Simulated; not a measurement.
Q: Th II, configuration [Rn] 6d1 7s2 (the NIST ground configuration). Calculated with a radial shooting solver on a logarithmic mesh with Libxc functionals: scalar-relativistic Kohn-Sham, PBE, spin-unpolarised, spherical densities, point nucleus. Some entries of the table are withheld. Estimate them.

| orbital | occ. | eigenvalue (eV) | r(max) (bohr) | <1/r> (bohr^-1) |
|---|---|---|---|---|
| 1s | 2 | -110071.4 | 0.008437 | 118.3 |
| 2s | 2 | -20416.88 | 0.04991 | 27.85 |
| 2p | 6 | -17077.61 | 0.04243 | 23.48 |
| 3s | 2 | (1) | 0.1411 | 10.28 |
| 3p | 6 | -4190.957 | 0.1434 | 9.044 |
| 3d | 10 | -3357.660 | 0.1171 | 8.413 |
| 4s | 2 | -1293.717 | 0.3148 | 4.474 |
| 4p | 6 | -989.2080 | 0.3356 | 3.953 |
| 4d | 10 | -674.2081 | (2) | (3) |
| 4f | 14 | -336.9673 | 0.2963 | 3.221 |
| 5s | 2 | -290.8067 | 0.6596 | 1.996 |
| 5p | 6 | -198.0997 | 0.7326 | (4) |
| 5d | 10 | -98.4256 | (5) | 1.420 |
| 6s | 2 | -53.3346 | 1.411 | (6) |
| 6p | 6 | -30.6044 | 1.673 | 0.6932 |
| 7s | 2 | -10.0920 | 3.348 | 0.3388 |
| 6d | 1 | -9.5219 | 2.347 | 0.4473 |

A: 
(1) 3s eigenvalue (eV): -5122.800
(2) 4d r(max) (bohr): 0.3390
(3) 4d <1/r> (bohr^-1): 3.570
(4) 5p <1/r> (bohr^-1): 1.724
(5) 5d r(max) (bohr): 0.8340
(6) 6s <1/r> (bohr^-1): 0.8589

The calculation behind this needed 0.24 s (wall time) on one thread of Arm Neoverse N1. The host was shared with other jobs, which can slow a run.
